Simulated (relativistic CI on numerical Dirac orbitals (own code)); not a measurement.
Radial Dirac CI calculation of Og I.

Command:

```sh
python run_levels.py task.json out
```

Input:

```
atom Og  Z=118  charge=0  electrons=118
nucleus A=295  rms_radius_fm=6.1352
hamiltonian dirac-coulomb  breit=on  qed=on  c_scale=1
orbitals kli  potential=per-configuration
slater_scale 1
correlation none
mixing on
grid step=0.0125 r_max=393.8
scf mixing=0.4 start=green max_iterations=64 tolerance=0.05 node_fill=0.05
configurations
  [Rn] 5f14 6d10 7s2 7p6
  [Rn] 5f14 6d10 7s2 7p5 7d
  [Rn] 5f14 6d10 7s2 7p5 8s
  [Rn] 5f14 6d10 7s2 7p5 8d
  [Rn] 5f14 6d10 7s2 7p5 8p
end
```

Output:

```
SCF 1: [Rn] 5f14 6d10 7s2 7p6
 iter      energy (Ha)   residual   last orbital (Ha)
    1    -54768.835006   3.18e+00     -0.38558
    2    -54798.688201   1.58e+00     -0.25474
    3    -54805.049909   6.37e-01     -0.28499
    4    -54806.295965   7.66e-02     -0.31074
    5    -54806.328778   9.81e-03     -0.30144
SCF 2: [Rn] 5f14 6d10 7s2 7p5 7d
 iter      energy (Ha)   residual   last orbital (Ha)
    1    -54768.851992   3.17e+00     -0.06244
    2    -54798.303617   1.59e+00     -0.05911
    3    -54804.748496   6.19e-01     -0.06255
    4    -54805.927585   9.01e-02     -0.06383
    5    -54805.965062   1.32e-02     -0.06244
SCF 3: [Rn] 5f14 6d10 7s2 7p5 8s
 iter      energy (Ha)   residual   last orbital (Ha)
    1    -54768.906371   3.17e+00     -0.15535
    2    -54798.393123   1.59e+00     -0.13600
    3    -54804.830029   6.21e-01     -0.14747
    4    -54806.018275   8.24e-02     -0.15357
    5    -54806.052250   1.12e-02     -0.14981
SCF 4: [Rn] 5f14 6d10 7s2 7p5 8d
 iter      energy (Ha)   residual   last orbital (Ha)
    1    -54768.831740   3.17e+00     -0.03474
    2    -54798.277903   1.59e+00     -0.03258
    3    -54804.732955   6.16e-01     -0.03461
    4    -54805.901965   8.84e-02     -0.03513
    5    -54805.937569   1.56e-02     -0.03402
SCF 5: [Rn] 5f14 6d10 7s2 7p5 8p
 iter      energy (Ha)   residual   last orbital (Ha)
    1    -54768.868291   3.17e+00     -0.07854
    2    -54798.323052   1.59e+00     -0.07208
    3    -54804.781008   6.14e-01     -0.07320
    4    -54805.951632   8.02e-02     -0.07399
    5    -54805.984001   1.05e-02     -0.07347
orbital energies (Ha): 6s -8.0626  6p1/2 -6.3293  6p3/2 -3.6166  6d3/2 -1.5152  6d5/2 -1.2647  7s -1.0837  7p1/2 -0.6323  7p3/2 -0.3014
configuration averages (Ha): Dirac-Coulomb, Breit, QED
  7p6                         -54806.328778   99.000684   68.354537
  7p5 7d                      -54805.965062   99.003457   68.356810
  7p5 8s                      -54806.052250   99.001152   68.355701
  7p5 8d                      -54805.937569   99.007514   68.358465
  7p5 8p                      -54805.984001   99.000346   68.354987
levels: no., configuration, term, J, E (cm-1), weight
   1 7p6                    1S   0                0.0  1.00
   2 7p5 8s                 3P*  2            29627.4  0.99
   3 7p5 8s                 1P*  1            33826.1  0.62
   4 7p5 8p                 3S   1            43347.2  0.47
   5 7p5 8p                 3D   2            43960.2  0.50
   6 7p5 8p                 3D   3            46605.9  1.00
   7 7p5 8p                 1P   1            46829.3  0.64
   8 7p5 8p                 3P   2            47495.4  0.72
   9 7p5 8p                 1S   0            48806.6  0.66
  10 7p5 7d                 3P*  0            49027.5  0.99
  11 7p5 7d                 3F*  4            49955.9  0.99
  12 7p5 7d                 3P*  1            50036.9  0.81
  13 7p5 7d                 3P*  2            50684.3  0.49
  14 7p5 7d                 3F*  3            51315.6  0.53
lowest total energy -54638.973776 Ha
end: converged
```

Against the reference input this run has: SCF tolerance 0.05. The reference run ends at -54638.993553 Ha with Breit and QED terms. The iteration limit was 64 against 150. This setting is bad on purpose; its numbers may not be properties of the ion.

With so few configurations and no correlation, terms lie too far apart (by 10 to 50 % or more near neutrality), their order can be wrong, and levels of other configurations are missing.
